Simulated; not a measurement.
Reaction (ligand exchange at a Ge–N bond): `C[N]([GeH3])[SiH2]O` + `O=C[SeH]` → `O=C[Se][GeH3]` + `CN[SiH2]O`

Calculated with an electronic-structure code (gas phase, PBE0-D4/def2-TZVP geometries, no zero-point term in ΔE). CBS: MP2 limit from def2 TZ/QZ plus the TZ coupled-cluster correction, frozen cores. Functionals use def2-TZVPP. B3LYP here is the variant with VWN-RPA as its local correlation; programs differ in this. For Ge, Se outer-core shells are correlated without core-valence functions, which leaves a few kJ/mol of doubt a bond. Scalar relativity is left out up to krypton. One conformer a species, not always the lowest.

```tsv
level	ΔE (kJ/mol)	difference from CCSD(T)/CBS
PBE-D4	-63.7	-5.5
r2SCAN-D4	-62.4	-4.2
PBE0-D4	-64.5	-6.3
B3LYP-D4	-60.2	-2.0
ωB97X-V	-58.2	0.0
ωB97M-V	-60.2	-2.0
B2PLYP	-60.9	-2.7
PBE	-66.8	-8.6
r2SCAN	-63.5	-5.3
PBE0	-67.3	-9.1
B3LYP	-64.7	-6.5
HF/def2-TZVPP	-62.2	-4.0
MP2/def2-TZVPP	-55.7	2.5
SCS-MP2/def2-TZVPP	-53.3	4.9
CCSD/def2-TZVPP	-54.1	4.1
CCSD(T)/def2-TZVPP	-53.6	4.6
HF/def2-QZVPP	-61.3	-3.1
MP2/def2-QZVPP	-58.1	0.1
SCS-MP2/def2-QZVPP	-55.4	2.8
HF/CBS(def2)	-61.2	-3.0
MP2/CBS(def2)	-60.3	-2.1
CCSD/CBS(def2)	-58.7	-0.5
CCSD(T)/CBS	-58.2	0
```

Largest T1 diagnostic among the species: 0.015.

The D4 term adds +4.6 kJ/mol with B3LYP and +2.8 kJ/mol with PBE0; it sums over pairs of atoms, weighted by their polarisabilities, and B3LYP, whose exchange is more repulsive, gets the larger term. In def2-TZVPP, CCSD(T) changes the Hartree–Fock value by +8.6 kJ/mol (the triples alone add +0.5 kJ/mol) and MP2 changes it by +6.5 kJ/mol.

CCSD(T)/CBS has its own doubt, a few kJ/mol and more with outer-core shells, so smaller differences from it don't rank the levels.

Wall-clock times of runs on species here (5 to 14 atoms): PBE-D4/def2-TZVPP single point (4 runs), 2.5 to 4.6 s each on 2 to 4 threads, plus one NVIDIA H100 GPU for one of the runs; PBE0-D4/def2-TZVP vibrational analysis (2 runs), 69 s to 2.4 min each on 2 threads. They ran on various AMD EPYC and Arm Neoverse processors. The hosts and some GPUs were shared with other jobs. The program was a development build.
